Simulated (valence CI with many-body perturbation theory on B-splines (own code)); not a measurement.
Results of a calculation; reference values are marked as such.
## From CI to CI+MBPT in Bk15+

Method: relativistic CI+MBPT: four valence electrons over a frozen Dirac-Fock core [Xe] 4f14 5d10, radial functions for each j: 8 s, 8 p, 9 d, 9 f, 6 g, 3 h, 2 i, with the one-electron correlation potential Σ1, the two-electron term Σ2, the three-electron term Σ3, Breit, model QED; selected CI, second order for the rest (own B-spline code, finite nucleus).

No measured levels were compared; by estimate terms of the open shell hold to a few per cent of their energy, and close levels can change places; configurations with another count of f electrons can be misplaced by thousands of cm⁻¹. Core correlation moves these levels by up to 31000 cm⁻¹, and in measured spectra 5 to 20 % of such shifts remained as error; rates that hang on mixing are uncertain with them.

Each rung adds one term. CI alone is the Dirac-Coulomb CI over the frozen core; QED comes last and gives the full result, which names the levels. Energies are above (6s^2 6p1/2^2) J=0 on the same rung, in cm⁻¹. A blank means that the level has no clear partner on that rung.

Levels are named by their leading jj configuration (3d3/2^4 stands for four electrons in 3d with j = 3/2), which in mixed levels can hold well under half, so a name can repeat and another be missing.

| Level | CI alone |
| --- | --- |
| (5f5/2 6s^2 6p1/2) J=3 | 36105 |
| (5f5/2 6s^2 6p1/2) J=2 | 44568 |
| (5f7/2 6s^2 6p1/2) J=3 | 58102 |
| (5f7/2 6s^2 6p1/2) J=4 | 59621 |
| (5f5/2^2 6s^2) J=4 | 91255 |
| (5f5/2^2 6s^2) J=2 | 100960 |
| (5f5/2 5f7/2 6s^2) J=5 | 106243 |
| (5f5/2 5f7/2 6s^2) J=3 | 112392 |
| (5f5/2 5f7/2 6s^2) J=4 | 113195 |
| (5f7/2^2 6s^2) J=6 | 118672 |
| (5f5/2^2 6s^2) J=0 | 127103 |
| (5f5/2 5f7/2 6s^2) J=2 | 126304 |
| (5f7/2^2 6s^2) J=4 | 128845 |
| (5f5/2 5f7/2 6s^2) J=1 | 133230 |
| (5f5/2 5f7/2 6s^2) J=6 | 138261 |
| (5f7/2^2 6s^2) J=2 | 146275 |

(1) What do these energies become with core correlation, Breit and QED?

(2) How does the ionisation energy move along the ladder, and which term matters most?

Results:

(1) (5f5/2 6s^2 6p1/2) J=3 20177 (-15927); (5f5/2 6s^2 6p1/2) J=2 27888 (-16680); (5f7/2 6s^2 6p1/2) J=3 42383 (-15718); (5f7/2 6s^2 6p1/2) J=4 43582 (-16039); (5f5/2^2 6s^2) J=4 58212 (-33043); (5f5/2^2 6s^2) J=2 67674 (-33286); (5f5/2 5f7/2 6s^2) J=5 73691 (-32552); (5f5/2 5f7/2 6s^2) J=3 79902 (-32490); (5f5/2 5f7/2 6s^2) J=4 81374 (-31821); (5f7/2^2 6s^2) J=6 86362 (-32310); (5f5/2^2 6s^2) J=0 93151 (-33952); (5f5/2 5f7/2 6s^2) J=2 93500 (-32805); (5f7/2^2 6s^2) J=4 97867 (-30978); (5f5/2 5f7/2 6s^2) J=1 100054 (-33176); (5f5/2 5f7/2 6s^2) J=6 104251 (-34010); (5f7/2^2 6s^2) J=2 113990 (-32285).

(2) CI alone 274.18, + Σ1 276.78, + Σ2 276.44, + Σ3 276.39, + Breit 276.00, + QED 276.00 eV. The largest step is Σ1, 2.60 eV. NIST lists 279 ± 14 eV (theoretical).

The run behind this needed 15 min of wall time on one thread of Arm Neoverse N1. The host was shared with other jobs, which can slow a run.
